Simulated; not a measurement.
Bi V, configuration [Xe] 4f14 5d10 6s1 (the NIST ground configuration). Method: scalar-relativistic Kohn-Sham, XLYP, spin-polarised, spherical densities, point nucleus; open shells are filled with parallel spins first (spin-orbit coupling, left out, can overturn this in heavy ions); computed with a radial shooting solver on a logarithmic mesh with Libxc functionals.

Radial electron density D(r) = 4 pi r^2 rho(r):

| r (bohr) | D(r) (e/bohr) | spin D(r) |
|---|---|---|
| 0.003125 | 56.54 | 0.00656 |
| 0.004235 | 76.05 | 0.00830 |
| 0.005694 | 95.41 | 0.00939 |
| 0.007656 | 110.6 | 0.00901 |
| 0.01038 | 116.5 | 0.00630 |
| 0.01395 | 111.4 | 0.00204 |
| 0.01875 | 103.5 | -0.000375 |
| 0.02542 | 109.2 | 0.00458 |
| 0.03417 | 134.8 | 0.0161 |
| 0.04594 | 157.2 | 0.0194 |
| 0.06227 | 145.6 | 0.00197 |
| 0.08372 | 124.0 | -0.00282 |
| 0.1126 | 138.6 | 0.0307 |
| 0.1525 | 143.0 | 0.0238 |
| 0.2051 | 97.60 | 0.00179 |
| 0.2757 | 88.59 | 0.0667 |
| 0.3737 | 98.23 | 0.0121 |
| 0.5024 | 59.78 | 0.0552 |
| 0.6755 | 31.29 | 0.183 |
| 0.9155 | 24.68 | -0.0418 |
| 1.231 | 14.73 | 0.215 |
| 1.655 | 5.627 | 0.746 |
| 2.243 | 1.404 | 0.548 |
| 3.015 | 0.2106 | 0.138 |
| 4.054 | 0.01277 | 0.0109 |
| 5.494 | 0.0001690 | 0.000160 |

D(r) has 4 maxima, at r = 0.0104, 0.0490, 0.135, 0.345 bohr, and minima at 0.0203, 0.0871, 0.247 bohr, inside which lie 1.88, 11.01, 30.12 electrons.

Run time: the calculation behind this took 0.33 s (wall time) on one thread (processor not recorded).
